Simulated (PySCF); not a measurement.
Results of a calculation; reference values are marked as such.
**Si2GeH7NOF**

Si2GeH7NOF is a small molecule (built as: Ge site whose three back bonds go to OSiH3, NHSiH3, F), neutral, doublet. The structure, one conformer, was relaxed in the gas phase by PBE0-D3(BJ)/def2-SVP. No frequency run checks that it is a minimum.

SMILES: [F][Ge]([NH][SiH3])[O][SiH3]

```xyz
13

Ge    0.880   -0.296   -0.223
O     0.883    0.439    1.388
Si    0.857   -0.186    2.939
N    -0.333    0.671   -1.180
Si   -1.002    0.283   -2.749
F     0.231   -1.910   -0.012
H     1.217    0.922    3.868
H    -0.504   -0.696    3.277
H     1.847   -1.295    3.081
H    -0.493    1.594   -0.782
H    -2.495    0.312   -2.706
H    -0.526   -1.090   -3.082
H    -0.551    1.236   -3.810
```
Atom numbers follow the order of the file, from 1.

EPR values by unrestricted B3LYP, IGLO-III on F N O Si, def2-TZVP-core on Ge, pcH-1 on H (-core: s and p functions uncontracted, three tight s functions added).

Q: Predict g and the largest hyperfine couplings. Where does the spin sit?

A: g = 1.9935, 1.9997, 2.0025. The spin sits on Ge1 (68 %, bonded to 1 F + 1 N + 1 O) by Mulliken populations.
```csv
atom,isotope,isotropic (MHz),"dipolar, principal values (MHz)"
F6,19F,320.1,"-174.2, -171.4, 345.6"
Ge1,73Ge,-493.8,"-40.5, 19.8, 20.7"
O2,17O,-59.8,"-32.1, 16.0, 16.1"
N4,14N,44.4,"-9.3, -9.0, 18.2"
H11,1H,16.2,"-1.4, -0.6, 2.1"
H10,1H,-2.7,"-11.8, -2.4, 14.1"
```

Q: How do the isotropic couplings move with BHandHLYP?

A: F6 320.1 to 352.5 MHz, Ge1 -493.8 to -518.8 MHz, O2 -59.8 to -63.1 MHz, N4 44.4 to 46.1 MHz.

Hyperfine couplings lack scalar relativity, which matters from Cu on.

The 2 runs behind this took 6.9 min in all, one thread each of Intel Xeon Platinum 8488C on a shared host, launched as `OMP_NUM_THREADS=1 python cluster_run.py task.json out`.
